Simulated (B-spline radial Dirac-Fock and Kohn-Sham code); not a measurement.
## Pu²⁸⁺: scattering cross sections and density moments

System: Pu²⁸⁺ in the configuration [Kr] 4d10 4f14 5s2 5p4.

Input file task.json (cfg lists n, l and occupation; rrms is the nuclear radius in fm):

```json
{"items": [{
  "Z": 94,
  "q": 28,
  "cfg": [[1, 0, 2], [2, 0, 2], [2, 1, 6], [3, 0, 2], [3, 1, 6], [3, 2, 10], [4, 0, 2], [4, 1, 6], [4, 2, 10], [4, 3, 14], [5, 0, 2], [5, 1, 4]],
  "A": 244,
  "rrms": 5.8948,
  "do": ["scatter"],
  "s": [0.0, 0.08, 0.09, 0.11, 0.13, 0.16, 0.2, 0.24, 0.29, 0.34, 0.42, 0.5, 0.61, 0.73, 0.88, 1.06, 1.28, 1.55, 1.87, 2.26, 2.72, 3.29, 3.97],
  "pz": [0, 0.1, 0.14, 0.21, 0.3, 0.43, 0.62, 0.9, 1.3, 1.9, 2.7, 3.9, 5.6, 8.0, 12.0, 17.0, 24.0, 35.0, 50.0, 72.0, 100.0],
  "hv_scatter": [1000, 2000, 5000, 8047.8, 17479.3, 30000, 200000, 1000000]
}]}
```

Command: `python xray_run.py task.json out`

Method: Dirac-Fock orbitals of the configuration average with a finite nucleus. Computed with a radial finite-basis atomic code.

- Sum of ⟨r⟩: 17.38 bohr
- Sum of ⟨r²⟩: 7.196 bohr²
- Sum of ⟨1/r⟩: 789.38 per bohr
- Langevin diamagnetic susceptibility: -5.70 × 10⁻⁶ cm³/mol
- Lamb shielding (α²/3)Σ⟨1/r⟩: 14010 ppm

Coherent scattering is the Thomson cross section weighted by f₀², without anomalous dispersion; incoherent scattering is Klein-Nishina weighted by S. The Lamb formula is the non-relativistic shielding expression. Electron correlation is left out. A dash stands where the photon energy is too low for the approximation behind that column; near and below the binding energies the other columns are rough too.

```
hν (keV)  coherent (b)  incoherent (b)  incoherent per electron (b)
       1          2883               –                            –
       2          2838               –                            –
       5          2564           2.064                       0.0313
  8.0478          2173           4.324                       0.0655
 17.4793          1182           10.64                        0.161
      30         613.7           16.25                        0.246
     200         30.52           23.66                        0.359
    1000         1.519           13.70                        0.208
```

Incoherent scattering overtakes coherent scattering between 200 and 1000 keV.
